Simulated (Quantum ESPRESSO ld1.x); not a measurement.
Question: The neptunium ion Np+, 92 electrons, occupied as [Rn] 5f4 7s2 (not the ground configuration). Method: Dirac Kohn-Sham, relativistic LDA (MacDonald-Vosko exchange, VWN5 correlation), spin-unpolarised, spherical densities, point nucleus; open shells are shared between the two j in proportion to 2j + 1; computed with ld1.x of Quantum ESPRESSO 7.5. Some entries of the table are withheld. Estimate them.

| orbital | occ. | eigenvalue (eV) | <r^2> (bohr^2) | <r> (bohr) |
|---|---|---|---|---|
| 1s1/2 | 2 | -118005 | 0.0002559 | 0.01349 |
| 2s1/2 | 2 | -22156.0 | 0.003763 | 0.05582 |
| 2p1/2 | 2 | -21373.3 | 0.002590 | 0.04517 |
| 2p3/2 | 4 | -17395.6 | 0.003752 | 0.05548 |
| 3s1/2 | 2 | -5623.26 | 0.02433 | 0.1453 |
| 3p1/2 | 2 | -5268.09 | (1) | 0.1364 |
| 3p3/2 | 4 | -4347.62 | (2) | 0.1550 |
| 3d3/2 | 4 | (3) | 0.02089 | 0.1334 |
| 3d5/2 | 6 | (4) | 0.02251 | 0.1389 |
| 4s1/2 | 2 | -1448.00 | 0.1125 | 0.3155 |
| 4p1/2 | 2 | -1287.49 | 0.1121 | 0.3136 |
| 4p3/2 | 4 | -1045.74 | 0.1394 | 0.3503 |
| 4d3/2 | 4 | -791.007 | 0.1381 | 0.3462 |
| 4d5/2 | 6 | -746.449 | 0.1468 | 0.3572 |
| 4f5/2 | 6 | -409.803 | 0.1393 | 0.3450 |
| 4f7/2 | 8 | -398.027 | 0.1435 | 0.3504 |
| 5s1/2 | 2 | -330.389 | 0.4793 | 0.6546 |
| 5p1/2 | 2 | -267.403 | 0.5196 | 0.6801 |
| 5p3/2 | 4 | -208.978 | 0.6474 | 0.7594 |
| 5d3/2 | 4 | -116.911 | 0.8154 | 0.8472 |
| 5d5/2 | 6 | -108.178 | 0.8703 | 0.8753 |
| 6s1/2 | 2 | -57.2097 | 2.315 | 1.440 |
| 6p1/2 | 2 | -38.8131 | 2.898 | 1.606 |
| 6p3/2 | 4 | -29.1439 | 3.820 | 1.842 |
| 5f5/2 | 1.71429 | -12.4955 | 2.293 | 1.364 |
| 5f7/2 | 2.28571 | -11.5097 | 2.445 | 1.405 |
| 7s1/2 | 2 | -10.2788 | 14.60 | 3.616 |

Answer: 
(1) 3p1/2 <r^2> (bohr^2): 0.02183
(2) 3p3/2 <r^2> (bohr^2): 0.02792
(3) 3d3/2 eigenvalue (eV): -3789.59
(4) 3d5/2 eigenvalue (eV): -3602.81

Time and hardware: the calculation behind this took 2.9 s on one thread (processor not recorded).
